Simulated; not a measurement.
`[BH2][GaH][CH2]C`. Charge 0, multiplicity 1. Correlated methods include outer-core shells of Ga, which these sets cover unevenly. Scalar relativity is left out up to krypton.

Z-matrix (Å, degrees):
```
C
Ga 1 1.984
C 1 1.523 2 116.7
H 1 1.097 2 106.4 3 -124.4
H 1 1.097 2 106.4 3 124.3
B 2 2.071 1 124.5 3 -0.3
H 2 1.583 1 115.3 3 179.7
H 3 1.093 1 111.7 2 59.8
H 3 1.093 1 111.7 2 -59.9
H 3 1.095 1 112.0 2 180.0
H 6 1.199 2 122.4 1 -90.2
H 6 1.199 2 122.4 1 90.1
```

(1) Give the diagnostics of a CCSD(T)/def2-TZVPP run (frozen core). (An estimate is asked.)

Results:

(1) The calculation gave: T1 = 0.0122, largest single amplitude 0.026, largest double 0.033, (T) share of the correlation energy 3.7 %, 10 CCSD cycles. The RHF solution is stable towards an unrestricted one. T1 lies under the customary mark of 0.02 for closed shells.
